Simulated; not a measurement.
Reactions of `[CH3][SnH2][SiH2]Cl`.

Gas-phase electronic energies from the program, PBE0-D4/def2-TZVP geometries. CCSD(T)/CBS adds triple-zeta CCSD(T) − MP2 to the extrapolated MP2 energy (def2 sets, frozen cores). This one scheme is used for every species. Functionals use def2-TZVPP. Elements past krypton have def2 core potentials. For Sn outer-core shells are correlated without core-valence functions, which leaves a few kJ/mol of doubt a bond. Each species was taken in one conformer, which may not be the lowest.

```
                                                                     reaction  ωB97M-V (kJ/mol)
            `[CH3][SnH2][SiH2]Cl` + `N=CO` → `O/C=N/[SiH2]Cl` + `[CH3][SnH3]`               -45
  `[CH3][SnH2][SiH2]Cl` + `N[SiH](O)O` → `O[SiH](O)N[SiH2]Cl` + `[CH3][SnH3]`               -54
      `[CH3][SnH2][SiH2]Cl` + `O[SiH2]F` → `F[SiH2]O[SiH2]Cl` + `[CH3][SnH3]`               -97
       `[CH3][SnH2][SiH2]Cl` + `[OH][SnH3]` → `C[O][SnH3]` + `Cl[SiH2][SnH3]`                81
              `[CH3][SnH2][SiH2]Cl` + `C=N` → `C=[N][SnH2][CH3]` + `[SiH3]Cl`                30
      `[CH3][SnH2][SiH2]Cl` + acetic acid → `CC(=O)O[SiH2]Cl` + `[CH3][SnH3]`               -67
   `[CH3][SnH2][SiH2]Cl` + `[OH][AlH2]` → `[CH3][SnH2][O][AlH2]` + `[SiH3]Cl`               -11
`[CH3][SnH2][SiH2]Cl` + `CO[SiH](O)F` → `CO[SiH](F)O[SiH2]Cl` + `[CH3][SnH3]`               -97
      `[CH3][SnH2][SiH2]Cl` + `O[SiH2]O` → `O[SiH2]O[SiH2]Cl` + `[CH3][SnH3]`              -100
        `[CH3][SnH2][SiH2]Cl` + `FC1=CCC1` → `CC1=C(F)CC1` + `Cl[SiH2][SnH3]`                 5
```

(1) Give the CCSD(T)/CBS values in the same order. (An estimate is asked.)

Largest T1 diagnostic: 0.015, for `CC(=O)O`.

Results:

(1) The calculation gave: -37, -46, -91, 89, 29, -62, -14, -91, -94, 12 kJ/mol.

Wall-clock times of runs on species here (5 to 13 atoms): PBE0-D4/def2-TZVPP single point (24 runs), 0.7 to 6 s each on 2 to 4 threads, plus one NVIDIA H100 GPU for 2 of the runs; PBE0-D4/def2-TZVP vibrational analysis (18 runs), 11 s to 5 min each on 2 to 4 threads. They ran on various AMD EPYC, Arm Neoverse and Intel Xeon processors (where recorded). Some hosts and some GPUs were shared with other jobs. The program was a development build.
